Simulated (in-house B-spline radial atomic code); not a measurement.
# Ionising neutral radon with different functionals

Computed with a radial B-spline atomic code at the basis-set limit: scalar-relativistic (spin-free X2C) Hamiltonian, Fermi nucleus of rms radius 5.6915 fm, spin-polarised at highest spin, spherical fractional occupations for the functionals, and exact exchange of hybrids averaged over the configuration. The ionisation energy is the difference of two self-consistent energies, [Xe] 4f14 5d10 6s2 6p6 → [Xe] 4f14 5d10 6s2 6p5, without Breit or QED terms; ε is the level of the shell that loses the electron (its least bound occupied spin orbital). There is no spin-orbit coupling in this Hamiltonian.

```tsv
method	rung	ΔSCF (eV)	-ε(6p) (eV)
PBE0	global hybrid	11.70	8.95
B3LYP	global hybrid	?	?
TPSSh	global hybrid	11.72	8.30
M06-2X	global hybrid	?	?
BHandHLYP	global hybrid	11.62	9.98
r2SCAN0	global hybrid	11.89	9.17
B97-1	global hybrid	11.60	8.66
HSE06	range-separated hybrid	11.68	8.53
wB97X	range-separated hybrid	11.50	11.15
CAM-B3LYP	range-separated hybrid	11.67	10.23
LC-wPBE	range-separated hybrid	11.65	11.58
```

**Question.** What does M06-2X give?

**Answer.** ΔSCF 11.87 eV, and -ε(6p) = 10.36 eV.

**Question.** What does B3LYP give?

**Answer.** ΔSCF 11.70 eV, and -ε(6p) = 8.69 eV.

**Question.** Among the functionals, which spreads more, the ΔSCF values or the orbital energies?

**Answer.** The orbital energies: ΔSCF values span about 0.39 eV and the orbital energies 3.28 eV; here energy differences depend much less on the functional than eigenvalues do.

**Question.** How do they compare with the NIST value?

**Answer.** NIST lists 10.748 eV (measured, ground level to ground level). Errors run from +0.75 to +1.14 eV. The correlated functionals all miss on the same side by more than they spread, so the cause is common to them (spin-orbit coupling, Breit-QED terms, multiplet and fine-structure energies, or a listed next ion that isn't the cheapest removal here) and closeness doesn't rank the functionals.

Cost: 11 timed runs behind this took 1.3 to 10 s of wall time each (median 1.6 s), on one thread (processor not recorded).
